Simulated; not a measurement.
Pu IV, 91 electrons, occupied as [Rn] 5f5 (the NIST ground configuration). Calculated with a radial shooting solver on a logarithmic mesh with Libxc functionals: scalar-relativistic Kohn-Sham, Wu-Cohen GGA, spin-polarised, spherical densities, finite nucleus; open shells are filled with parallel spins first (spin-orbit coupling, left out, can overturn this in heavy ions); Fermi nuclear charge, rms radius 5.8948 fm.

Normalised radial functions P(r) = r R(r), r in bohr:

r         6p down
0.002876   0.0125
0.003898   0.0199
0.005283   0.0314
0.00716    0.0483
0.009704   0.0722
0.01315    0.1031
0.01782    0.1373
0.02416    0.1638
0.03274    0.1618
0.04437    0.1047
0.06013   -0.0192
0.08215   -0.1721
0.1113    -0.2277
0.1509    -0.0761
0.2045     0.2105
0.2771     0.3127
0.3756     0.0044
0.5091    -0.4176
0.6899    -0.3727
0.935      0.2190
1.267      0.7901
1.731      0.8726
2.346      0.5539
3.18       0.2110
4.309      0.0447
5.84       0.0043
7.915      0.0002

6p down: eigenvalue -46.503 eV, 4 radial nodes at r = 0.0578, 0.164, 0.377, 0.849 bohr, <r> = 1.72 bohr, 90 % of the charge inside 2.47 bohr.

Time and hardware: the run behind this needed 0.49 s on one thread (processor not recorded).
